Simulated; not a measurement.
```yaml
crystal:
  periodic: [false, false, false]
  atoms:
    - {symbol: Pb, position_ang: [-1.529222, -1.694459, -0.119200]}
    - {symbol: Pb, position_ang: [-1.478951, 1.305183, 1.154571]}
    - {symbol: Pb, position_ang: [0.794809, 0.108194, -2.304494]}
    - {symbol: Pb, position_ang: [2.027548, 0.257020, 1.333069]}
    - {symbol: S, position_ang: [1.174768, -1.781144, -0.334507]}
    - {symbol: S, position_ang: [0.691716, 2.022672, -0.307913]}
    - {symbol: S, position_ang: [-1.734272, -0.575862, -2.483641]}
    - {symbol: S, position_ang: [0.053614, 0.358385, 3.062115]}
basis:
  gaussian: {orbitals: def2-SVP}
total_charge: -2
hamiltonian: {xc: {name: B2GP-PLYP}}
scf: {max_iter: 3}
output: {forces: true}
```

```sh
$ dft run in.yaml --threads 4 --pin off --events-out ev --progress --plain --max-ram 6963MiB
```

Task: Predict how the program answers.

Result: The input was rejected before any iteration. The input holds a key that doesn't belong there.
```
Error: invalid value for `basis.gaussian`: such a run doesn't read scf.max_iter; remove what it names
```

The run behind this (8 atoms in its input) lasted 0.05 s of wall time on 4 threads of Arm Neoverse V1. The host was shared with other jobs. The program was a development build.
